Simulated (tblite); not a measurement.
Species: C6H13OPSi.
Geometry (GFN2-xTB, Å), atoms numbered from 1 in this order:
```
atom  x, y, z in Å
C1     2.4254    0.9913   -0.1727
C2     2.6272   -0.4441    0.2839
C3     1.3426   -1.2416    0.1202
P4     0.0415   -0.4335    1.1348
O5     0.4003   -0.1509    2.5332
C6    -1.6210   -0.7379    0.5329
C7    -2.8509   -1.5438    0.4640
C8    -1.1775    0.4851    0.1650
Si9   -1.7924    2.0265   -0.6899
H10    3.3364    1.5710   -0.0450
H11    2.1311    1.0278   -1.2202
H12    1.6350    1.4497    0.4255
H13    3.4321   -0.9187   -0.2834
H14    2.9059   -0.4477    1.3400
H15    1.0070   -1.2735   -0.9155
H16    1.4653   -2.2617    0.4940
H17   -3.1895   -1.7904    1.4707
H18   -2.6635   -2.4818   -0.0596
H19   -3.6347   -0.9913   -0.0536
H20   -2.5677    1.5860   -1.8526
H21   -2.6279    2.7863    0.2381
H22   -0.6351    2.8126   -1.1191
```

Level: GFN2-xTB in tblite, geometry and Hessian alike; calculated harmonic values, unscaled, isolated species. Against measured fundamentals such values can be off by several per cent, at times by over 20. Modes of hydrogen on silicon can be 10 to 20 % off. One conformer, not necessarily the lowest. The optimisation stopped once no atom felt more than 0.01 eV/Å.

Lowest wavenumbers of the output (negative numbers stand for imaginary wavenumbers):
```
mode    cm-1
  1     -30.3
  2      55.5
  3      68.1
  4     101.6
  5     106.1
  6     119.0
  7     127.5
  8     181.2
  9     196.6
 10     249.5
 11     273.8
 12     297.9
 13     339.4
 14     401.3
 15     412.8
```

**Question.** Is this structure a minimum?

**Answer.** Not by this Hessian. 1 mode is imaginary beyond 20i (30i cm⁻¹), so at this level the point lies at or near a first-order saddle. The curvature is small, so loose convergence or finite differences may be the whole cause.

**Question.** Which atoms move in the imaginary mode?

**Answer.** 30i: H21 (Si–H hydrogen) 34 %, H20 (Si–H hydrogen) 33 %, H22 (Si–H hydrogen) 31 %. These are shares of the mass-weighted motion.

**Question.** What is the remedy?

**Answer.** Step along that mode in both directions, optimise again with tighter thresholds and repeat the frequencies. The zero-point energy of this point (106.1 kcal/mol) counts the 59 real modes alone, and thermal corrections from it aren't those of a minimum.

The GFN2-xTB harmonic vibrations run behind this (22 atoms in its input) took 1.2 s on one thread of Arm Neoverse V1, with a peak memory of 0.18 GiB. The host was shared, so the time is rough.
